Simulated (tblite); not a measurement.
A geometry optimisation, step by step.

C₄H₄F₃NO₂ (charge +1 and doublet state).
SMILES with atom numbers: `[O:1]=[CH:2][NH:3][CH+:4][CH:5][O:6][C:7]([F:8])([F:9])[F:10]` (hydrogens: H11 on C2; H12 on N3; H13 on C4; H14 on C5)
Bond orders are those of one Lewis drawing.

Computed with GFN2-xTB (tblite), gas phase: L-BFGS steps from a force-field or distance-geometry start until the largest atomic force falls under 0.01 eV/Å. 9 of its 43 geometries are shown.

Step 0: E = -961.0521 eV, largest atomic force 3.722 eV/Å
```
atom  x, y, z in Å  |  force x, y, z in eV/Å
O1      3.598   -0.057    1.032   -1.984   0.148  -2.583
C2      2.961   -0.008   -0.028    2.725  -0.195   2.528
N3      1.608   -0.005   -0.158   -1.756  -0.006   1.056
C4      0.728   -0.029    0.884   -0.930  -0.055  -0.571
C5     -0.678   -0.024    0.671    1.943   0.112  -1.819
O6     -1.117    0.027   -0.634   -1.076  -0.015   1.777
C7     -2.532    0.041   -0.737   -0.531  -0.064  -0.624
F8     -2.873    0.092   -2.032    0.566  -0.064   1.490
F9     -3.050   -1.084   -0.188    0.605   1.285  -0.490
F10    -3.050    1.117   -0.103    0.640  -1.205  -0.556
H11     3.470    0.020   -1.000    0.136   0.040  -0.104
H12     1.203    0.032   -1.094    0.027  -0.001  -0.030
H13     1.133   -0.074    1.908   -0.162   0.044  -0.518
H14    -1.402   -0.049    1.456   -0.205  -0.024   0.444
```

Step 5: E = -961.4190 eV, largest atomic force 0.323 eV/Å
```
atom  x, y, z in Å  |  force x, y, z in eV/Å
O1      3.556   -0.055    1.027    0.031  -0.012   0.321
C2      3.009   -0.013   -0.015   -0.168   0.012  -0.254
N3      1.577   -0.004   -0.140   -0.018   0.001  -0.084
C4      0.708   -0.033    0.863    0.150  -0.005  -0.092
C5     -0.666   -0.020    0.645    0.018   0.002  -0.024
O6     -1.147    0.029   -0.593    0.014   0.008  -0.069
C7     -2.539    0.039   -0.737   -0.027   0.000   0.006
F8     -2.838    0.090   -2.002    0.186  -0.007  -0.021
F9     -3.040   -1.054   -0.196   -0.070  -0.054   0.044
F10    -3.035    1.087   -0.113   -0.063   0.053   0.059
H11     3.474    0.022   -1.010    0.019  -0.001   0.063
H12     1.203    0.032   -1.087   -0.028   0.004  -0.094
H13     1.116   -0.071    1.873   -0.084   0.004  -0.066
H14    -1.377   -0.050    1.462    0.041  -0.005   0.212
```

Step 10: E = -961.4394 eV, largest atomic force 0.159 eV/Å
```
atom  x, y, z in Å  |  force x, y, z in eV/Å
O1      3.516   -0.055    1.049   -0.131   0.005  -0.078
C2      2.998   -0.013   -0.013    0.050  -0.008   0.079
N3      1.575   -0.004   -0.173   -0.050  -0.003   0.017
C4      0.716   -0.034    0.837   -0.103   0.009   0.023
C5     -0.662   -0.020    0.650    0.037  -0.005   0.073
O6     -1.155    0.030   -0.581   -0.031  -0.013   0.125
C7     -2.543    0.038   -0.728    0.047  -0.001  -0.007
F8     -2.787    0.088   -2.006   -0.098   0.012   0.003
F9     -3.056   -1.052   -0.193   -0.023   0.008  -0.053
F10    -3.050    1.086   -0.107   -0.031  -0.006  -0.070
H11     3.489    0.022   -0.992    0.091   0.004   0.000
H12     1.196    0.033   -1.120    0.046  -0.002  -0.015
H13     1.101   -0.070    1.852    0.153  -0.004  -0.042
H14    -1.340   -0.050    1.502    0.045   0.003  -0.056
```

Step 16: E = -961.4512 eV, largest atomic force 0.065 eV/Å
```
atom  x, y, z in Å  |  force x, y, z in eV/Å
O1      3.462   -0.055    1.070    0.063  -0.003   0.015
C2      2.989   -0.013   -0.013    0.026   0.005   0.055
N3      1.568   -0.004   -0.198    0.015   0.002  -0.026
C4      0.723   -0.032    0.825    0.001  -0.009  -0.021
C5     -0.658   -0.020    0.671   -0.002   0.002  -0.011
O6     -1.166    0.027   -0.553   -0.030   0.007  -0.007
C7     -2.551    0.038   -0.726   -0.035   0.003  -0.005
F8     -2.781    0.090   -2.007    0.012  -0.010  -0.018
F9     -3.077   -1.054   -0.207   -0.010   0.011   0.015
F10    -3.073    1.088   -0.124   -0.003  -0.010   0.029
H11     3.525    0.023   -0.969   -0.039  -0.003   0.042
H12     1.204    0.033   -1.149   -0.033  -0.002  -0.019
H13     1.153   -0.071    1.823    0.039   0.004  -0.027
H14    -1.318   -0.050    1.535   -0.003   0.002  -0.021
```

Step 21: E = -961.4524 eV, largest atomic force 0.022 eV/Å
```
atom  x, y, z in Å  |  force x, y, z in eV/Å
O1      3.464   -0.056    1.075   -0.004   0.000   0.007
C2      2.991   -0.013   -0.006   -0.004   0.000  -0.009
N3      1.569   -0.004   -0.201    0.012  -0.001   0.001
C4      0.723   -0.033    0.820    0.010   0.002  -0.004
C5     -0.658   -0.020    0.670   -0.001  -0.001  -0.013
O6     -1.170    0.028   -0.552    0.002   0.000  -0.016
C7     -2.555    0.038   -0.725   -0.009  -0.001   0.007
F8     -2.781    0.089   -2.008   -0.008   0.001   0.011
F9     -3.082   -1.053   -0.207   -0.010   0.000   0.005
F10    -3.077    1.088   -0.122   -0.010   0.000   0.003
H11     3.525    0.023   -0.963    0.010   0.001   0.004
H12     1.202    0.032   -1.153    0.022  -0.002   0.003
H13     1.165   -0.070    1.814   -0.010  -0.001   0.001
H14    -1.317   -0.050    1.535   -0.002   0.001   0.000
```

Step 26: E = -961.4529 eV, largest atomic force 0.039 eV/Å
```
atom  x, y, z in Å  |  force x, y, z in eV/Å
O1      3.464   -0.056    1.081   -0.001   0.000  -0.001
C2      2.995   -0.013   -0.003    0.029   0.000   0.026
N3      1.575   -0.005   -0.202   -0.011  -0.002  -0.006
C4      0.725   -0.033    0.815   -0.020  -0.006  -0.009
C5     -0.657   -0.020    0.663   -0.002   0.007   0.013
O6     -1.175    0.028   -0.557   -0.019  -0.003   0.027
C7     -2.562    0.038   -0.722   -0.001   0.001  -0.013
F8     -2.789    0.090   -2.004   -0.032   0.000  -0.016
F9     -3.090   -1.052   -0.202    0.025  -0.008   0.004
F10    -3.085    1.086   -0.117    0.025   0.008   0.006
H11     3.533    0.024   -0.957    0.017   0.001  -0.004
H12     1.216    0.031   -1.156   -0.005   0.001  -0.023
H13     1.163   -0.071    1.810   -0.014   0.002  -0.001
H14    -1.314   -0.049    1.528    0.008  -0.002  -0.003
```

Step 32: E = -961.4537 eV, largest atomic force 0.024 eV/Å
```
atom  x, y, z in Å  |  force x, y, z in eV/Å
O1      3.464   -0.056    1.094   -0.014   0.000   0.007
C2      3.005   -0.013    0.006   -0.017  -0.001  -0.008
N3      1.584   -0.007   -0.208    0.003  -0.003  -0.004
C4      0.725   -0.033    0.801    0.010   0.004   0.002
C5     -0.658   -0.019    0.653   -0.002  -0.004  -0.016
O6     -1.185    0.028   -0.562    0.006   0.003  -0.023
C7     -2.573    0.038   -0.718   -0.005   0.000   0.003
F8     -2.815    0.090   -1.998    0.003  -0.001   0.005
F9     -3.094   -1.053   -0.194    0.008   0.000   0.009
F10    -3.089    1.087   -0.109    0.009  -0.001   0.010
H11     3.552    0.026   -0.943   -0.006   0.001   0.011
H12     1.236    0.029   -1.167   -0.006  -0.001   0.005
H13     1.155   -0.070    1.800    0.010   0.000   0.004
H14    -1.308   -0.049    1.524   -0.001   0.001  -0.003
```

Step 37: E = -961.4541 eV, largest atomic force 0.027 eV/Å
```
atom  x, y, z in Å  |  force x, y, z in eV/Å
O1      3.456   -0.056    1.102   -0.015  -0.001   0.000
C2      3.005   -0.013    0.011    0.019   0.002   0.018
N3      1.587   -0.009   -0.212   -0.006   0.002  -0.003
C4      0.725   -0.033    0.795   -0.007  -0.010  -0.004
C5     -0.657   -0.020    0.642    0.012   0.012   0.015
O6     -1.186    0.030   -0.573    0.006  -0.006   0.022
C7     -2.576    0.039   -0.716    0.017   0.001   0.002
F8     -2.831    0.090   -1.992   -0.006   0.003   0.003
F9     -3.091   -1.053   -0.185    0.003   0.004   0.002
F10    -3.084    1.087   -0.100   -0.002  -0.004  -0.001
H11     3.560    0.029   -0.932    0.001   0.002  -0.013
H12     1.242    0.027   -1.171   -0.004  -0.003  -0.013
H13     1.154   -0.070    1.794   -0.005   0.002  -0.005
H14    -1.305   -0.049    1.515   -0.013  -0.003  -0.023
```

Step 42: E = -961.4543 eV, largest atomic force 0.006 eV/Å
```
atom  x, y, z in Å  |  force x, y, z in eV/Å
O1      3.452   -0.057    1.106    0.002   0.000  -0.003
C2      3.005   -0.013    0.013   -0.004   0.000  -0.003
N3      1.588   -0.010   -0.215   -0.002  -0.001   0.001
C4      0.725   -0.033    0.792   -0.004   0.003   0.001
C5     -0.656   -0.018    0.640   -0.004  -0.004  -0.001
O6     -1.185    0.029   -0.575   -0.003   0.002  -0.001
C7     -2.575    0.039   -0.714   -0.002   0.000   0.001
F8     -2.836    0.090   -1.990    0.006   0.000  -0.001
F9     -3.088   -1.052   -0.182    0.003  -0.001   0.002
F10    -3.083    1.087   -0.097    0.003   0.002   0.003
H11     3.562    0.029   -0.929    0.004   0.002   0.003
H12     1.244    0.026   -1.174    0.004  -0.003  -0.001
H13     1.154   -0.069    1.792    0.002  -0.001  -0.001
H14    -1.307   -0.049    1.510   -0.004   0.001   0.000
```

Q: Summarise the path.

A: The energy falls by 38.80 kJ/mol from step 0 to step 42; nine tenths of that is first reached at step 5. It falls at every step. The largest force goes from 3.722 to 0.006 eV/Å. Among the bonds C2–N3 changes most, from 1.359 to 1.436 Å; the atoms move by 0.089 Å rms after alignment.

The cost below is that of the whole relaxation. Hardware: one thread, Arm Neoverse V1 (aarch64), on a shared host. Cost: 0.25 s of wall time.
